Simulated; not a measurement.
Values are calculated unless marked as measured or tabulated.
Valence configurations of the protactinium ion Pa+ (all share [Rn]). Level of theory: Dirac Kohn-Sham, PBEsol, spin-unpolarised, spherical densities, finite nucleus; open shells fill j = l - 1/2 first; Fermi nuclear charge, rms radius 5.6995 fm (a radial shooting solver on a logarithmic mesh with Libxc functionals). Energies are relative to 5f2 7s2; eigenvalues in eV.

valence          E (eV)  e(5f5/2)  e(6d3/2)  e(7p1/2)  e(7s1/2)
5f2 7s2           0.000    -9.717         -         -    -9.759
5f1.5 6d0.5 7s2   0.602   -11.211    -9.514         -   -10.028
5f2 6d1 7s1       0.890    -8.338    -8.071         -    -9.078
5f3 7s1           1.440    -5.874         -         -    -8.552
5f1 6d1 7s2       1.709   -12.785   -10.041         -   -10.283
5f2 6d2           2.003    -7.050    -7.184         -         -
5f2 7s1 7p1       3.334   -10.612         -    -6.924   -10.274
5f3.5 6d0.5       3.832    -3.961    -6.080         -         -
5f4               4.997    -3.362         -         -         -
5f1 7s2 7p1       5.349   -15.259         -    -7.712   -11.457

NIST lists [Rn] 5f2 7s2 as the ground configuration; this level of theory agrees among the configurations tried. The energies are those of spherical spin-averaged densities, not of single terms.

Run times: 10 timed runs behind this took 0.27 to 0.31 s of wall time each (median 0.28 s), on one thread (processor not recorded).
